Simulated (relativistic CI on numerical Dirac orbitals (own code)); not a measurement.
Computed by Dirac-Coulomb-Breit CI, KLI orbitals optimised for each configuration, model QED (radiative potential, 1s self-energy scaled to tabulated hydrogen-like ionisation energies), unscaled Slater integrals (own radial code, finite nucleus).

Configuration list (outside the closed core [Ar] 3d10): 4s2 4p2, 4s2 4p 4d, 4s 4p3, 4s2 4d2, 4p4, 4s2 4p 4f, 4s 4p2 4d, 4s2 4f2, 4s 4p2 4f, 4p2 4d2, 4s2 4d 4f, 4s 4p 4d2, 4p3 4d, 4p2 4f2, 4s 4p 4d 4f, 4p3 4f, 4s 4p 4f2, 4s2 4d 5s, 4s2 4p 5s, 4p2 4d 4f, 4s2 4f 5s, 4s2 4p 5p, 4s 4p 4d 5s, 4p3 5s, 4s2 4p 5d, 4s 4p2 5s, 4s 4p 4f 5s, 4s2 4p 5f, 4p2 4d 5s, 4s2 4p 5g, 4s 4p2 5p, 4s2 5s2, 4p2 4f 5s, 4s 4p2 5d, 4s2 4p 6s, 4s 4p2 5f. Levels of other configurations are missing.

At this charge energies of transitions that change n are usually good to better than 1 %, and those within a shell (Δn = 0) to a few per cent.

Outline of the computed level scheme of No LXXI. Lowest level of each configuration: 4s2 4p2 3P_0 at 0.00 eV; 4s 4p3 3P°_2 at 725.56 eV; 4s2 4p 4d 3F°_2 at 802.11 eV; 4s 4p2 4d 3D_1 at 983.72 eV; 4s2 4p 4f 3G_3 at 1197.64 eV; 4s 4p2 4f 3F°_2 at 1380.99 eV; 4p4 3P_2 at 1479.99 eV.

Some strong electric-dipole decays among the lowest 45 levels: 4s2 4p 4d 3D°_1 → 4s2 4p2 3P_0 (2.3e+13 s⁻¹); 4s2 4p 4d 3P°_0 → 4s2 4p2 3P_1 (1.6e+13 s⁻¹); 4s2 4p 4d 3P°_1 → 4s2 4p2 3P_1 (1.5e+13 s⁻¹); 4s2 4p 4d 3F°_3 → 4s2 4p2 1D_2 (1.3e+13 s⁻¹); 4s2 4p 4d 3D°_2 → 4s2 4p2 1D_2 (1.2e+13 s⁻¹); 4s 4p3 1D°_2 → 4s2 4p2 1D_2 (1.1e+13 s⁻¹); 4s 4p3 3S°_1 → 4s2 4p2 1D_2 (1.0e+13 s⁻¹); 4p4 1S_0 → 4s 4p3 1P°_1 (8.7e+12 s⁻¹).

LS names give the leading component of a level, which can be under half, so a name can repeat, a term be missing and a line seem to break the LS rules.

The run behind this took 2.6 s (wall time) on one thread (processor not recorded).
